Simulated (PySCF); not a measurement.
Members of one series of related molecules.

All values: CAM-B3LYP/def2-SVPD (PySCF) at PBE0-D3(BJ)/def2-SVP geometries, gas phase, one conformer each. Core orbitals are frozen in the response; Δα² is half the sum of the squared differences of the principal polarisabilities.

Question: Rank by HOMO energy, highest first.
A. `CCOC([SiH3])([SiH3])[SiH3]`
B. `[SiH3]N([SiH3])C([SiH3])([SiH3])[SiH3]`
C. `FC(F)(F)SC([SiH3])([SiH3])[SiH3]`
D. `C=C(C)C([SiH3])([SiH3])[SiH3]`

Answer: B (-8.07 eV), D (-8.35 eV), A (-8.54 eV), C (-8.76 eV).

Question: Rank by vertical ionisation energy (ΔSCF), highest first.
A. `FC(F)(F)SC([SiH3])([SiH3])[SiH3]`
B. `[SiH3]N([SiH3])C([SiH3])([SiH3])[SiH3]`
C. `C=C(C)C([SiH3])([SiH3])[SiH3]`
D. `CCOC([SiH3])([SiH3])[SiH3]`

Answer: A (9.37 eV), D (9.01 eV), C (8.87 eV), B (8.39 eV).

Question: Rank by HOMO–LUMO gap, lowest first.
A. `C([SiH3])([SiH3])([SiH3])OCC`
B. `C=C(C)C([SiH3])([SiH3])[SiH3]`
C. `[SiH3]N([SiH3])C([SiH3])([SiH3])[SiH3]`

Answer: C (8.51 eV), B (9.19 eV), A (9.59 eV).

All values together:

```tsv
SMILES	formula	μ (D)	HOMO (eV)	LUMO (eV)	α (Å³)	Δα (Å³)	electrons	α per electron (Å³)	ΔSCF removal energy (eV)
FC(F)(F)SC([SiH3])([SiH3])[SiH3]	C2H9F3SSi3	1.84	-8.76	0.41	18.84	2.19	106	0.178	9.37
CCOC([SiH3])([SiH3])[SiH3]	C3H14OSi3	1.15	-8.54	1.05	18.51	1.02	82	0.226	9.01
[SiH3]N([SiH3])C([SiH3])([SiH3])[SiH3]	CH15NSi5	0.09	-8.07	0.44	22.60	2.32	98	0.231	8.39
C=C(C)C([SiH3])([SiH3])[SiH3]	C4H14Si3	0.81	-8.35	0.84	19.15	2.30	80	0.239	8.87
```

Conformers: `[CH3:1][CH2:2][O:3][C:4]([SiH3:5])([SiH3:6])[SiH3:7]` with C1–C2–O3–C4 -179°.

Time and hardware: 4 timed runs behind this (TDDFT CAM-B3LYP/def2-SVPD; inputs of 18 to 22 atoms) took 5 to 8.7 min of wall time each, on one thread of Arm Neoverse N1. The hosts were shared with other jobs.
